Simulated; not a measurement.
Reactions of `F[SiH2][S][GeH3]`.

Isolated molecules relaxed with PBE0-D4/def2-TZVP; ΔE leaves out vibrations. CCSD(T)/CBS is the MP2 limit (def2-TZVPP, def2-QZVPP) plus CCSD(T) − MP2 in def2-TZVPP, frozen cores. This one scheme is used for every species. Double bonds are as drawn, so ΔE can hold a change between cis and trans. DFT in def2-TZVPP. B3LYP here is the variant with VWN-RPA as its local correlation; programs differ in this. No spin–orbit coupling; open shells (•) take unrestricted orbitals. Elements past krypton have def2 core potentials. For Ge, Sn outer-core shells are correlated without core-valence functions, which leaves a few kJ/mol of doubt a bond. Scalar relativity is left out up to krypton. One conformer a species, not always the lowest.

```tsv
reaction	r2SCAN-D4 (kcal/mol)	B3LYP-D4 (kcal/mol)
`F[SiH2][S][GeH3]` → `[GeH3]`• + `F[SiH2][S]`•	78.3	77.7
`F[SiH2][S][GeH3]` + `CC(F)(F)[SiH3]` → `CC(F)(F)[SiH2]F` + `[SiH3][S][GeH3]`	2.3	2.2
`F[SiH2][S][GeH3]` + HCl → `Cl[SiH2][S][GeH3]` + H–F	10.8	11.3
`F[SiH2][S][GeH3]` + `[SiH3][SiH3]` → `[SiH3][SiH2][S][GeH3]` + `F[SiH3]`	3.8	2.8
`F[SiH2][S][GeH3]` + `C=C([SiH3])S` → `C=[C]([SiH3])[GeH3]` + `F[SiH2]SS`	17.4	16.3
`F[SiH2][S][GeH3]` + `CB/C=C/[SiH3]` → `F[SiH2]/C=C/[SiH3]` + `CB[S][GeH3]`	-2.2	-1.8
`F[SiH2][S][GeH3]` + `[CH3][SnH]([F])[SiH3]` → `[CH3][SnH]([F])[SiH2]F` + `[SiH3][S][GeH3]`	6.5	5.9
`F[SiH2][S][GeH3]` + `O[SiH](O)F` → `O[SiH](F)O[SiH2]F` + `[SH][GeH3]`	-12.1	-13.8
`F[SiH2][S][GeH3]` + `[SiH3][Ge]([SiH3])([Cl])[Cl]` → `F[SiH](Cl)[S][GeH3]` + `[SiH3][GeH]([SiH3])[Cl]`	-6.1	-4.4
`F[SiH2][S][GeH3]` → `[S][GeH3]`• + `F[SiH2]`•	92.7	91.8
```

Problem. Give the CCSD(T)/CBS values in the same order. (Best estimate.)

Solution. The calculation gave: 84.0, 2.2, 9.7, 2.7, 15.4, -1.8, 6.3, -12.9, -6.1, 98.3 kcal/mol.

Largest T1 diagnostic: 0.014, for `F[SiH2]`•.

Wall-clock times of runs on species here (2 to 14 atoms): PBE0-D4/def2-TZVPP single point (28 runs), 0.15 to 7.5 s each on 2 to 4 threads; CCSD(T)/def2-TZVPP single point (28 runs), 0.25 s to 6.5 min each on 2 to 4 threads, plus one NVIDIA H100 GPU for 2 of the runs. They ran on various AMD EPYC, Arm Neoverse and Intel Xeon processors (where recorded). Some hosts and some GPUs were shared with other jobs. The program was a development build.
